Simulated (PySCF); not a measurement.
PySCF job for Mn(OH) (HMnO), SMILES [OH][Mn] (connectivity only; charge and spin as stated), neutral, multiplicity 7, PBE/def2-TZVPD. Coordinates come from a B3LYP-D3(BJ)/def2-TZVP optimisation. The geometry has at least one imaginary mode, so it is a saddle point at that level. The spin state was assumed, not searched.

```python
import numpy as np
from pyscf import gto, scf, dft, lo
from pyscf.data import radii
from pyscf.prop.polarizability import uks as pol

mol = gto.M(
    atom='''
    Mn    0.00000000    0.00000000    0.51158581
    O     0.00000000    0.00000000   -1.31497966
    H     0.00000000    0.00000000   -2.26980808
    ''',
    basis='def2-TZVPD',
    charge=0,
    spin=6,
    max_memory=1600,
    verbose=4,
)
mf = dft.UKS(mol, xc='pbe').density_fit(auxbasis='def2-universal-jkfit')
mf.grids.level = 3
mf.conv_tol = 1e-10
mf.max_cycle = 100
mf.kernel()
fine, coarse = mf.grids, dft.Grids(mol).set(level=1).build(with_non0tab=True)
for _ in range(3):  # follow internal instabilities
    mf.grids = coarse
    mo, _, stable, _ = mf.stability(return_status=True, nroots=4)
    mf.grids = fine
    if stable:
        break
    mf.kernel(mf.make_rdm1(mo, mf.mo_occ))
mf.analyze()

# [left out here: the lines that compute and print the populations, bond orders and multipoles]
```

Program output:

```
PySCF version 2.14.0

[INPUT] verbose = 4
[INPUT] num. atoms = 3
[INPUT] num. electrons = 34
[INPUT] charge = 0
[INPUT] spin (= nelec alpha-beta = 2S) = 6
[INPUT] symmetry False subgroup None
[INPUT] Mole.unit = angstrom
[INPUT] Symbol           X                Y                Z      unit          X                Y                Z       unit  Magmom
[INPUT]  1 Mn     0.000000000000   0.000000000000   0.511585810000 AA    0.000000000000   0.000000000000   0.966757070114 Bohr   0.0
[INPUT]  2 O      0.000000000000   0.000000000000  -1.314979660000 AA    0.000000000000   0.000000000000  -2.484951416774 Bohr   0.0
[INPUT]  3 H      0.000000000000   0.000000000000  -2.269808080000 AA    0.000000000000   0.000000000000  -4.289315626525 Bohr   0.0

nuclear repulsion = 67.1324183603819
number of shells = 35
number of NR pGTOs = 161
number of NR cGTOs = 97
basis = def2-TZVPD
ecp = {}


[settings echo left out]
init E= -1225.59708845462

WARN: alpha nocc = 20  HOMO 0.0943116814191308 >= LUMO 0.0943116814191753

  beta  nocc = 14  HOMO = -0.372362213319548  LUMO = -0.0275426068101433

WARN: HOMO 0.0943116814191308 >= LUMO -0.0275426068101433

cycle= 1 E= -1215.47655725653  delta_E= 10.1  |g|=  3.9  |ddm|= 23.9
  alpha nocc = 20  HOMO = -1.13677577552676  LUMO = -1.03637693294943
  beta  nocc = 14  HOMO = -4.20983528259021  LUMO = -4.20698663422758

WARN: HOMO -1.13677577552676 >= LUMO -4.20698663422758

cycle= 2 E= -1184.25679469772  delta_E= 31.2  |g|= 9.62  |ddm|= 24.5
  alpha nocc = 20  HOMO = -0.86591646451354  LUMO = -0.653327593559898

WARN: beta  nocc = 14  HOMO -2.01938663585853 >= LUMO -2.01937477327275


WARN: HOMO -0.86591646451354 >= LUMO -2.01937477327275

cycle= 3 E= -1211.17870644711  delta_E= -26.9  |g|= 6.75  |ddm|= 5.29
  alpha nocc = 20  HOMO = -0.722408863804395  LUMO = -0.483794894294626

WARN: beta  nocc = 14  HOMO -1.57669063932249 >= LUMO -1.57618920264437


WARN: HOMO -0.722408863804395 >= LUMO -1.57618920264437

cycle= 4 E= -1213.61365880894  delta_E= -2.43  |g|= 5.98  |ddm|= 1.23
  alpha nocc = 20  HOMO = -0.686807459006488  LUMO = -0.440092974119849
  beta  nocc = 14  HOMO = -1.42712566516515  LUMO = -1.42402013623553

WARN: HOMO -0.686807459006488 >= LUMO -1.42402013623553

cycle= 5 E= -1214.84357397215  delta_E= -1.23  |g|= 5.69  |ddm|= 0.999
  alpha nocc = 20  HOMO = -0.610149181344013  LUMO = -0.384464013375437
  beta  nocc = 14  HOMO = -1.25261545826369  LUMO = -1.25080772933514

WARN: HOMO -0.610149181344013 >= LUMO -1.25080772933514

cycle= 6 E= -1217.34790381487  delta_E= -2.5  |g|= 5.34  |ddm|= 0.574
  alpha nocc = 20  HOMO = -0.611005849269695  LUMO = -0.382939046076725
  beta  nocc = 14  HOMO = -1.25637242393119  LUMO = -1.25173753315577

WARN: HOMO -0.611005849269695 >= LUMO -1.25173753315577

cycle= 7 E= -1217.06325283739  delta_E= 0.285  |g|=  5.4  |ddm|= 0.0784
  alpha nocc = 20  HOMO = -0.576619499400401  LUMO = -0.343905436964021
  beta  nocc = 14  HOMO = -1.1768944955407  LUMO = -1.15679440798497

WARN: HOMO -0.576619499400401 >= LUMO -1.15679440798497

cycle= 8 E= -1216.9267654008  delta_E= 0.136  |g|= 5.37  |ddm|= 0.491
  alpha nocc = 20  HOMO = -0.583352310596741  LUMO = -0.338462526232473
  beta  nocc = 14  HOMO = -1.18729226793623  LUMO = -1.16548215465611

WARN: HOMO -0.583352310596741 >= LUMO -1.16548215465611

cycle= 9 E= -1215.75611491555  delta_E= 1.17  |g|= 5.46  |ddm|= 0.287
  alpha nocc = 20  HOMO = 0.0609348146281056  LUMO = 0.103938602689971
  beta  nocc = 14  HOMO = -0.108874057995122  LUMO = -0.102596958000458

WARN: HOMO 0.0609348146281056 >= LUMO -0.102596958000458

cycle= 10 E= -1195.31432554786  delta_E= 20.4  |g|= 7.86  |ddm|= 8.91
  alpha nocc = 20  HOMO = -0.109270288209919  LUMO = -0.032044549631497
  beta  nocc = 14  HOMO = -0.446237904094475  LUMO = -0.15240489989813

WARN: HOMO -0.109270288209919 >= LUMO -0.15240489989813

cycle= 11 E= -1225.83338018258  delta_E= -30.5  |g|= 1.49  |ddm|= 8.36
  alpha nocc = 20  HOMO = -0.0885349691929278  LUMO = 0.0452465157856697
  beta  nocc = 14  HOMO = -0.20673983053877  LUMO = -0.0393400536301929
  HOMO = -0.0885349691929  LUMO = -0.0393400536302  gap/eV = 1.33866
cycle= 12 E= -1226.29681501959  delta_E= -0.463  |g|= 0.725  |ddm|= 1.17
  alpha nocc = 20  HOMO = -0.197073459724109  LUMO = 0.00234867957620463
  beta  nocc = 14  HOMO = -0.319151280116928  LUMO = -0.198064029230386

WARN: HOMO -0.197073459724109 >= LUMO -0.198064029230386

cycle= 13 E= -1226.49104359925  delta_E= -0.194  |g|= 0.408  |ddm|= 1.21
  alpha nocc = 20  HOMO = -0.181085948379109  LUMO = 0.00983315006790832
  beta  nocc = 14  HOMO = -0.232809386456609  LUMO = -0.143729633168442
  HOMO = -0.181085948379  LUMO = -0.143729633168  gap/eV = 1.01652
cycle= 14 E= -1226.50330305477  delta_E= -0.0123  |g|= 0.314  |ddm|= 0.356
  alpha nocc = 20  HOMO = -0.164803972583996  LUMO = 0.00612964529055859
  beta  nocc = 14  HOMO = -0.258385451377442  LUMO = -0.12343556491928
  HOMO = -0.164803972584  LUMO = -0.123435564919  gap/eV = 1.12569
[...]
spin_pop of  0 Mn 6py       0.00002
spin_pop of  0 Mn 6pz       0.00033
spin_pop of  0 Mn 3dxy      0.99918
spin_pop of  0 Mn 3dyz      0.89404
spin_pop of  0 Mn 3dz^2     0.90430
spin_pop of  0 Mn 3dxz      0.89404
spin_pop of  0 Mn 3dx2-y2    0.99918
spin_pop of  0 Mn 4dxy      0.00038
spin_pop of  0 Mn 4dyz     -0.00061
spin_pop of  0 Mn 4dz^2     0.00498
spin_pop of  0 Mn 4dxz     -0.00061
spin_pop of  0 Mn 4dx2-y2    0.00038
spin_pop of  0 Mn 5dxy      0.00024
spin_pop of  0 Mn 5dyz      0.00010
spin_pop of  0 Mn 5dz^2     0.00274
spin_pop of  0 Mn 5dxz      0.00010
spin_pop of  0 Mn 5dx2-y2    0.00024
spin_pop of  0 Mn 6dxy      0.00017
spin_pop of  0 Mn 6dyz      0.00027
spin_pop of  0 Mn 6dz^2     0.00046
spin_pop of  0 Mn 6dxz      0.00027
spin_pop of  0 Mn 6dx2-y2    0.00017
spin_pop of  0 Mn 4f-3      0.00000
spin_pop of  0 Mn 4f-2      0.00000
spin_pop of  0 Mn 4f-1      0.00001
spin_pop of  0 Mn 4f+0      0.00000
spin_pop of  0 Mn 4f+1      0.00001
spin_pop of  0 Mn 4f+2      0.00000
spin_pop of  0 Mn 4f+3      0.00000
spin_pop of  1 O 1s       -0.00000
spin_pop of  1 O 2s        0.05606
spin_pop of  1 O 3s        0.01792
spin_pop of  1 O 4s        0.00193
spin_pop of  1 O 5s        0.00016
spin_pop of  1 O 6s        0.00011
spin_pop of  1 O 2px       0.08913
spin_pop of  1 O 2py       0.08913
spin_pop of  1 O 2pz       0.02711
spin_pop of  1 O 3px       0.00329
spin_pop of  1 O 3py       0.00329
spin_pop of  1 O 3pz       0.00813
spin_pop of  1 O 4px       0.00030
spin_pop of  1 O 4py       0.00030
spin_pop of  1 O 4pz       0.00209
spin_pop of  1 O 5px      -0.00011
spin_pop of  1 O 5py      -0.00011
spin_pop of  1 O 5pz       0.00326
spin_pop of  1 O 3dxy      0.00001
spin_pop of  1 O 3dyz      0.00002
spin_pop of  1 O 3dz^2     0.00047
spin_pop of  1 O 3dxz      0.00002
spin_pop of  1 O 3dx2-y2    0.00001
spin_pop of  1 O 4dxy      0.00001
spin_pop of  1 O 4dyz      0.00012
spin_pop of  1 O 4dz^2     0.00139
spin_pop of  1 O 4dxz      0.00012
spin_pop of  1 O 4dx2-y2    0.00001
spin_pop of  1 O 5dxy      0.00001
spin_pop of  1 O 5dyz      0.00040
spin_pop of  1 O 5dz^2     0.00243
spin_pop of  1 O 5dxz      0.00040
spin_pop of  1 O 5dx2-y2    0.00001
spin_pop of  1 O 4f-3      0.00000
spin_pop of  1 O 4f-2      0.00000
spin_pop of  1 O 4f-1     -0.00002
spin_pop of  1 O 4f+0     -0.00000
spin_pop of  1 O 4f+1     -0.00002
spin_pop of  1 O 4f+2      0.00000
spin_pop of  1 O 4f+3      0.00000
spin_pop of  2 H 1s        0.01116
spin_pop of  2 H 2s        0.00492
spin_pop of  2 H 3s        0.00011
spin_pop of  2 H 2px       0.00091
spin_pop of  2 H 2py       0.00091
spin_pop of  2 H 2pz       0.00340
spin_pop of  2 H 3px       0.00042
spin_pop of  2 H 3py       0.00042
spin_pop of  2 H 3pz       0.00664
 ** Mulliken Spin Density (per atom)  **
spin density of  0 Mn =      5.66375
spin density of  1 O =      0.30738
spin density of  2 H =      0.02887
 ** Mulliken pop alpha/beta on meta-lowdin orthogonal AOs **
 ** Mulliken pop       alpha | beta **
pop of  0 Mn 1s        1.00000 | 1.00000
pop of  0 Mn 2s        0.99988 | 0.99990
pop of  0 Mn 3s        0.99990 | 0.99976
pop of  0 Mn 4s        0.92403 | 0.04729
pop of  0 Mn 5s        0.00298 | 0.00044
pop of  0 Mn 6s        0.00019 | 0.00019
pop of  0 Mn 2px       0.99998 | 0.99999
pop of  0 Mn 2py       0.99998 | 0.99999
pop of  0 Mn 2pz       0.99998 | 0.99999
pop of  0 Mn 3px       0.99999 | 0.99996
pop of  0 Mn 3py       0.99999 | 0.99996
pop of  0 Mn 3pz       0.99995 | 0.99990
pop of  0 Mn 4px       0.01560 | 0.00393
pop of  0 Mn 4py       0.01560 | 0.00393
pop of  0 Mn 4pz       0.06194 | 0.00164
pop of  0 Mn 5px       0.00004 | 0.00002
pop of  0 Mn 5py       0.00004 | 0.00002
pop of  0 Mn 5pz       0.00037 | 0.00022
pop of  0 Mn 6px       0.00002 | 0.00001
pop of  0 Mn 6py       0.00002 | 0.00001
pop of  0 Mn 6pz       0.00062 | 0.00028
pop of  0 Mn 3dxy      0.99918 | 0.00000
pop of  0 Mn 3dyz      0.99414 | 0.10010
pop of  0 Mn 3dz^2     0.97388 | 0.06958
pop of  0 Mn 3dxz      0.99414 | 0.10010
pop of  0 Mn 3dx2-y2    0.99918 | 0.00000
pop of  0 Mn 4dxy      0.00038 | 0.00000
pop of  0 Mn 4dyz      0.00049 | 0.00110
pop of  0 Mn 4dz^2     0.00500 | 0.00002
pop of  0 Mn 4dxz      0.00049 | 0.00110
pop of  0 Mn 4dx2-y2    0.00038 | 0.00000
pop of  0 Mn 5dxy      0.00024 | 0.00000
pop of  0 Mn 5dyz      0.00023 | 0.00013
pop of  0 Mn 5dz^2     0.00287 | 0.00013
pop of  0 Mn 5dxz      0.00023 | 0.00013
pop of  0 Mn 5dx2-y2    0.00024 | 0.00000
pop of  0 Mn 6dxy      0.00017 | 0.00000
pop of  0 Mn 6dyz      0.00027 | 0.00000
pop of  0 Mn 6dz^2     0.00059 | 0.00012
pop of  0 Mn 6dxz      0.00027 | 0.00000
pop of  0 Mn 6dx2-y2    0.00017 | 0.00000
pop of  0 Mn 4f-3      0.00000 | 0.00000
pop of  0 Mn 4f-2      0.00000 | 0.00000
pop of  0 Mn 4f-1      0.00003 | 0.00003
pop of  0 Mn 4f+0      0.00004 | 0.00004
pop of  0 Mn 4f+1      0.00003 | 0.00003
pop of  0 Mn 4f+2      0.00000 | 0.00000
pop of  0 Mn 4f+3      0.00000 | 0.00000
pop of  1 O 1s        0.99997 | 0.99997
pop of  1 O 2s        0.89150 | 0.83544
pop of  1 O 3s        0.02017 | 0.00225
pop of  1 O 4s        0.00224 | 0.00031
pop of  1 O 5s        0.00024 | 0.00009
pop of  1 O 6s        0.00014 | 0.00003
pop of  1 O 2px       0.97426 | 0.88513
pop of  1 O 2py       0.97426 | 0.88513
pop of  1 O 2pz       0.75154 | 0.72443
pop of  1 O 3px       0.00953 | 0.00624
pop of  1 O 3py       0.00953 | 0.00624
pop of  1 O 3pz       0.00902 | 0.00090
pop of  1 O 4px       0.00034 | 0.00004
pop of  1 O 4py       0.00034 | 0.00004
pop of  1 O 4pz       0.00277 | 0.00067
pop of  1 O 5px       0.00009 | 0.00020
pop of  1 O 5py       0.00009 | 0.00020
pop of  1 O 5pz       0.00346 | 0.00020
pop of  1 O 3dxy      0.00001 | 0.00000
pop of  1 O 3dyz      0.00004 | 0.00002
pop of  1 O 3dz^2     0.00212 | 0.00164
pop of  1 O 3dxz      0.00004 | 0.00002
pop of  1 O 3dx2-y2    0.00001 | 0.00000
pop of  1 O 4dxy      0.00001 | 0.00000
pop of  1 O 4dyz      0.00024 | 0.00012
pop of  1 O 4dz^2     0.00143 | 0.00004
pop of  1 O 4dxz      0.00024 | 0.00012
pop of  1 O 4dx2-y2    0.00001 | 0.00000
pop of  1 O 5dxy      0.00001 | 0.00000
pop of  1 O 5dyz      0.00052 | 0.00013
pop of  1 O 5dz^2     0.00259 | 0.00017
pop of  1 O 5dxz      0.00052 | 0.00013
pop of  1 O 5dx2-y2    0.00001 | 0.00000
pop of  1 O 4f-3      0.00000 | 0.00000
pop of  1 O 4f-2      0.00000 | 0.00000
pop of  1 O 4f-1      0.00012 | 0.00013
pop of  1 O 4f+0      0.00047 | 0.00047
pop of  1 O 4f+1      0.00012 | 0.00013
pop of  1 O 4f+2      0.00000 | 0.00000
pop of  1 O 4f+3      0.00000 | 0.00000
pop of  2 H 1s        0.31697 | 0.30581
pop of  2 H 2s        0.00924 | 0.00432
pop of  2 H 3s        0.00344 | 0.00333
pop of  2 H 2px       0.00300 | 0.00209
pop of  2 H 2py       0.00300 | 0.00209
pop of  2 H 2pz       0.00374 | 0.00034
pop of  2 H 3px       0.00106 | 0.00064
pop of  2 H 3py       0.00106 | 0.00064
pop of  2 H 3pz       0.00672 | 0.00008
In total            20.00000 | 14.00000
 [note: PySCF takes these on meta-Lowdin orbitals]
 ** Mulliken atomic charges   ( Nelec_alpha | Nelec_beta ) **
charge of  0Mn =      0.67621  (    14.99377      9.33002 )
charge of  1O =     -1.00862  (     4.65800      4.35062 )
charge of  2H =      0.33241  (     0.34823      0.31936 )
Dipole moment(X, Y, Z, Debye): -0.00000, -0.00000, -0.14744
Mulliken charges [ 0.5069 -0.6909  0.1839] spin [5.9119 0.0303 0.0577]
lowdin charges [ 0.5763 -0.5318 -0.0445] spin [5.5892 0.3719 0.0389]
meta_lowdin charges [ 0.6762 -1.0086  0.3324] spin [5.6637 0.3074 0.0289]
bond order Mn1-O2: Mayer 0.391, Wiberg (Lowdin) 1.735
bond order Mn1-H3: Mayer 0.095, Wiberg (Lowdin) 0.137
bond order O2-H3: Mayer 0.971, Wiberg (Lowdin) 1.437
dipole / D [-0.     -0.     -0.1474] traceless quadrupole (Buckingham) / D A [[ 0.0216 -0.      0.    ]
 [-0.      0.0216 -0.    ]
 [ 0.     -0.     -0.0432]]
ESP charges [ 0.1726 -0.4509  0.2784]
Isotropic polarizability 58.0060976068
Polarizability anisotropy 10.7929708809
```

Self-consistency was reached.
